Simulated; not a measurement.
Results of a calculation; reference values are marked as such.
All-electron atom: Es IX in [Rn] 5f5 (the NIST ground configuration). Level of theory: Dirac Kohn-Sham, exchange-only B88, spin-unpolarised, spherical densities, point nucleus; open shells fill j = l - 1/2 first (a radial shooting solver on a logarithmic mesh with Libxc functionals).

Normalised radial functions P(r) = r R(r) (large component), r in bohr:

```
   r/bohr * 6p3/2 (the largest magnitude, 1.02, reaches the edge; | marks zero)
0.0009127                             *
 0.001227                             *
  0.00165                             *
   0.0022                             *
 0.002958                             *
 0.003977                             |*
 0.005348                             |*
 0.007132                             |*
 0.009589                             | *
  0.01289                             |  *
   0.0172                             |   *
  0.02312                             |    *
  0.03108                             |    *
  0.04146                             |   *
  0.05574                             *
  0.07494                        *    |
   0.1007                     *       |
   0.1344                        *    |
   0.1807                             |   *
   0.2429                             |          *
    0.324                             |    *
   0.4356                   *         |
   0.5856              *              |
    0.781                             *
     1.05                             |                   *
    1.412                             |                          *
    1.898                             |                 *
    2.532                             |     *
    3.404                             |*
    4.576                             *
```

6p3/2: eigenvalue -124.83 eV, 4 radial nodes at r = 0.0568, 0.159, 0.358, 0.785 bohr, <r> = 1.43 bohr, 90 % of the charge inside 2.01 bohr.

Timing: the run behind this needed 0.3 s of wall time on one thread (processor not recorded).
